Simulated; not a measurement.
Trial structure: Os(O)4 (intended: SMILES [O]=[Os](=[O])(=[O])=[O]), positions of Os1 and O2 exchanged.

```xyz
5

Os     1.1381     0.6541    -0.9483
O     -0.0004    -0.0001    -0.0001
O      0.7066    -0.8261     1.2002
O     -0.9216    -1.0035    -0.8766
O     -0.9227     1.1757     0.6247
```
Charge 0, spin multiplicity 1.

Level of theory: PBE-D3(BJ)/def2-TZVP with def2 ECPs, restricted.

After 21 energy evaluations the energy has fallen by 390.6 kcal/mol and it rearranges. Against the start: Newly counted as bonds: Os1–O3 (2.64 → 1.70 Å), Os1–O4 (2.64 → 1.91 Å), Os1–O5 (2.64 → 1.70 Å), O2–O4 (1.62 → 1.43 Å). The end point (C2v): minimum.

Final geometry:
```xyz
5

Os     0.2351     0.2313     0.1283
O     -1.2314    -0.9931     0.1382
O      1.7349    -0.2771     0.7444
O     -0.6508    -0.8603    -1.1652
O     -0.0879     1.8993     0.1542
```

Another start of this set ends 61.8 kcal/mol lower at this level (the intended structure, SMILES [O]=[Os](=[O])(=[O])=[O]; Td). Spin–orbit coupling is left out, which matters for heavy atoms. Bonds are judged by distance (1.2 times the sum of covalent radii, 1.32 for bridging hydrogen, 1.5 where pieces are held stiffly; atoms across a flat four-ring of two O, N, S or halogen bridges, and doubly bridged s-block atoms, are not joined).
